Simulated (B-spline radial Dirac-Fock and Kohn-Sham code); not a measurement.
## Total conversion coefficients of Bh against transition energy

Model: a Dirac-Hartree-Slater potential of the neutral atom with a Latter tail (no hole, which puts coefficients of high multipoles low close above an edge), finite nucleus with surface currents. Program: a radial B-spline solver. Subshells within 1 keV of threshold and pair formation are left out.

```
energy (keV)       E2        E3        E4        E5        M4        M5
        13.7   218000  7.03e+07  2.61e+10  5.20e+12  2.54e+11  5.60e+13
        15.5   119000  3.14e+07  9.25e+09  1.60e+12  8.92e+10  1.62e+13
        15.8   108000  2.77e+07  7.88e+09  1.33e+12  7.58e+10  1.34e+13
          16   101000  2.55e+07  7.10e+09  1.18e+12  6.82e+10  1.18e+13
          20    33800  6.06e+06  1.12e+09  1.44e+11  1.05e+10  1.31e+12
        25.9    19500  1.77e+06  1.43e+08  1.29e+10  2.11e+09  1.17e+11
        31.4     7500    543000  3.23e+07  2.22e+09  4.63e+08  2.04e+10
          32     6830    483000  2.79e+07  1.87e+09  4.00e+08  1.72e+10
          50     1330     52500  1.26e+06  3.81e+07  1.31e+07  3.52e+08
        51.5     1150     44400  1.03e+06  2.98e+07  1.05e+07  2.74e+08
          72      235      6710    115000  2.04e+06    894000  1.69e+07
        78.1      161      4270     68200  1.10e+06    498000  8.72e+06
         100     51.1      1100     14400    176000     87200  1.21e+06
         193     2.86      34.8       281      1960      1170      8810
         200     2.48      29.1       229      1560       947      6850
         219     1.73      18.6       137       870       556      3650
         240     1.22      12.0      82.0       489       331      1960
         312    0.484      3.59      20.1      99.0      82.9       364
         325    0.424      3.00      16.3      77.9      67.8       284
         489    0.130     0.601      2.31      8.23      10.8      29.7
         500    0.123     0.555      2.10      7.35      9.86      26.5
         632   0.0704     0.258     0.808      2.38      3.93      8.78
         699   0.0564     0.191     0.555      1.52      2.71      5.65
        1000   0.0273    0.0745     0.172     0.374     0.794      1.37
        1010   0.0267    0.0728     0.167     0.361     0.769      1.32
        1800  0.00905    0.0204    0.0375    0.0632     0.138     0.197
        1870  0.00843    0.0189    0.0343    0.0572     0.124     0.176
        2000  0.00744    0.0165    0.0294    0.0482     0.103     0.145
```

Question: How fast do they fall between 1800 and 2000 keV?

Answer: As powers of the energy: E2 E^-1.85, E3 E^-2.05, E4 E^-2.29, E5 E^-2.57, M4 E^-2.73, M5 E^-2.93. Within one type (E or M) the higher multipoles fall faster.

Values without a named source are computed, but for edge energies of neutral atoms, which are taken from tables.
